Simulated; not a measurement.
Reaction (formal exchange of groups at the Se–B bond): `NB(F)[SeH]` + `[CH3][GeH2][Cl]` → `[CH3][GeH]([Cl])[SeH]` + `NBF`

Calculated with an electronic-structure code (gas phase, PBE0-D4/def2-TZVP geometries, no zero-point term in ΔE). CCSD(T)/CBS is the MP2 limit (def2-TZVPP, def2-QZVPP) plus CCSD(T) − MP2 in def2-TZVPP, frozen cores. This one scheme is used for every species. DFT in def2-TZVPP. For Ge, Se outer-core shells are correlated without core-valence functions, which leaves a few kJ/mol of doubt a bond. Scalar relativity is left out up to krypton. One conformer a species, not always the lowest.

`NB(F)[SeH]`:

Cartesian coordinates in Å:
```
N 0.953 0.315 -0.710
B -0.260 0.074 -0.070
F -1.388 0.542 -0.608
Se -0.344 -0.943 1.613
H 1.841 -0.003 -0.367
H 0.998 0.834 -1.570
H -1.800 -0.818 1.712
```

`[CH3][GeH2][Cl]`:

Cartesian coordinates in Å:
```
C 0.505 -0.912 0.221
Ge -0.539 0.649 -0.266
Cl 0.491 2.388 0.510
H 0.590 -0.976 1.306
H 1.503 -0.839 -0.211
H 0.019 -1.816 -0.152
H -1.934 0.656 0.377
H -0.635 0.851 -1.785
```

`[CH3][GeH]([Cl])[SeH]`:

Cartesian coordinates in Å:
```
C 1.178 0.387 0.153
Ge -0.696 0.003 0.469
Cl -1.797 1.769 -0.130
Se -1.438 -1.867 -0.738
H 1.785 -0.465 0.460
H 1.335 0.580 -0.908
H 1.468 1.271 0.722
H -1.068 -0.264 1.934
H -0.766 -1.415 -1.963
```

`NBF`:

Cartesian coordinates in Å:
```
N -0.476 0.536 0.128
B 0.397 -0.513 -0.132
F 1.697 -0.365 0.144
H -1.460 0.477 -0.060
H -0.175 1.414 0.518
H 0.017 -1.548 -0.597
```

| species | B97M-V energy (Eh) |
| --- | --- |
| `NB(F)[SeH]` | -2582.54270 |
| `[CH3][GeH2][Cl]` | -2577.88964 |
| `[CH3][GeH]([Cl])[SeH]` | -4979.04163 |
| `NBF` | -181.39428 |

Q: Work out ΔE.

A: ΔE = (-4979.04163) + (-181.39428) − (-2582.54270) − (-2577.88964) = -0.00357 Eh = -9.4 kJ/mol. CCSD(T)/CBS gives -18.7 kJ/mol.

Largest T1 diagnostic among the species: 0.012.

The D4 term adds −3.1 kJ/mol with B3LYP and −2.0 kJ/mol with PBE0; it sums over pairs of atoms, weighted by their polarisabilities, and B3LYP, whose exchange is more repulsive, gets the larger term. At CCSD(T), def2-SVP lies +7.9 kJ/mol from the extrapolated value and def2-TZVPP +1.0 kJ/mol.

B3LYP here is the variant with VWN-RPA as its local correlation; programs differ in this.

Wall-clock times of runs on species here (6 to 9 atoms): PBE0-D4/def2-TZVPP single point (4 runs), 0.45 to 4.2 s each on 2 to 4 threads; CCSD(T)/def2-SVP single point (4 runs), 0.3 to 11 s each on 2 to 4 threads; PBE0-D4/def2-TZVP relaxation (4 runs), 3 to 28 s each on 2 to 4 threads; MP2/def2-QZVPP single point (3 runs), 18 to 27 s each on 2 to 4 threads; PBE0-D4/def2-TZVP vibrational analysis (4 runs), 11 s to 2.9 min each on 2 to 4 threads; CCSD(T)/def2-QZVPP single point, 2.8 min on 2 threads. They ran on AMD EPYC 7R32 or Arm Neoverse V1 (where recorded). Some hosts were shared with other jobs. The program was a development build.
